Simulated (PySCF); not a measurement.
Isomers C5H5F3Si:

A. SMILES FC(F)(F)C1=C[SiH2]C=C1
B. SMILES F[Si](F)(F)C1=CCC=C1
C. SMILES C(/C#C)=C(/C)[Si](F)(F)F
D. `C#CC(=C)[SiH2]C(F)(F)F`
E. `C#C/C=C(/C)[Si](F)(F)F`
F. SMILES F[Si](C#CCC=C)(F)F

Spectrum 1. ¹H NMR (400 MHz, computed): δ 6.06 (m, 1H), 5.52 (m, 1H), 5.52 (m, 1H), 3.15 (d, 2H). ¹³C{¹H} NMR (computed): δ 139.1 (CH), 126.8 (CH2), 114.5 (C), 75.2 (C), 28.5 (CH2).

Spectrum 2. ¹H NMR (400 MHz, computed): δ 6.26 (m, 1H), 3.57 (d, 1H), 2.30 (s, 3H). ¹³C{¹H} NMR (computed): δ 146.5 (C), 134.3 (CH), 103.5 (CH), 82.6 (C), 20.9 (CH3).

Spectrum 3. ¹H NMR (400 MHz, computed): δ 7.45 (m, 1H), 6.85 (m, 1H), 6.46 (m, 1H), 4.74 (m, 2H). ¹³C{¹H} NMR (computed): δ 157.1 (C), 153.8 (CH), 138.2 (CH), 137.4 (CH), 131.7 (C).

Spectrum 4. ¹H NMR (400 MHz, computed): δ 7.05 (br s, 1H), 6.82 (br s, 1H), 4.58 (m, 2H), 3.04 (s, 1H). ¹³C{¹H} NMR (computed): δ 156.4 (CH2), 139.5 (C), 124.4 (C), 92.5 (CH), 87.0 (C).

Spectrum 5. ¹H NMR (400 MHz, computed): δ 7.45 (m, 1H), 6.88 (m, 1H), 6.84 (m, 1H), 3.27 (m, 2H). ¹³C{¹H} NMR (computed): δ 162.6 (CH), 142.9 (CH), 139.9 (CH), 135.5 (C), 48.3 (CH2).

Spectrum 6. ¹H NMR (400 MHz, computed): δ 6.48 (m, 1H), 3.11 (d, 1H), 2.09 (s, 3H). ¹³C{¹H} NMR (computed): δ 148.7 (C), 136.2 (CH), 96.2 (CH), 85.0 (C), 26.2 (CH3).

[PySCF 2.14: GFN2-xTB structure; GIAO PBE0/pcSseg-1 shieldings; no solvent model; one computed conformer; non-relativistic; fast rotation and ring inversion assumed for equivalent nuclei]

Shifts are taken against calculated references (same method and geometry level): ¹H (31.72 ppm) and ¹³C (186.93 ppm) against TMS. Splittings of carbon signals by F and P are missing where no couplings were computed. Where no couplings were computed, multiplicities follow the n + 1 count of equivalent neighbours, and m marks all less simple cases (inequivalent or close neighbours, rings, F or P nearby). Shifts are as computed. Against solution values, carbons near 30 ppm lie about +3 ppm off and those near 130 ppm about +5 ppm. Of 1211 compounds with measured shifts, 218 miss one by over three times the rms of a fit or turn the order of signals round; such compounds aren't used in these exercises.

Which spectrum belongs to which compound?

Results:

1–F, 2–C, 3–A, 4–D, 5–B, 6–E.

- Spectrum 1 (F): 5 ¹³C signals; δC 139.1 is an alkene CH; δC 126.8 is a terminal =CH2 carbon.
- Spectrum 2 (C): 5 ¹³C signals; δC 146.5 is a fully substituted alkene carbon; δC 134.3 is an alkene CH.
- Spectrum 3 (A): 5 ¹³C signals; δC 157.1 is a fully substituted alkene carbon; δC 153.8 is an alkene CH.
- Spectrum 4 (D): 5 ¹³C signals; δC 156.4 is a terminal =CH2 carbon; δC 139.5 is a CF3 carbon.
- Spectrum 5 (B): 5 ¹³C signals; δC 162.6 is an alkene CH; δC 142.9 is an alkene CH.
- Spectrum 6 (E): 5 ¹³C signals; δC 148.7 is a fully substituted alkene carbon; δC 136.2 is an alkene CH.

Time and hardware: 6 timed runs behind this (PBE0/pcSseg-1 NMR shielding; inputs of 14 atoms) needed 71 s to 2.2 min of wall time each (median 81 s), on one thread of AMD EPYC or Intel Xeon at 2.5 GHz. The hosts were shared, so the times are rough.
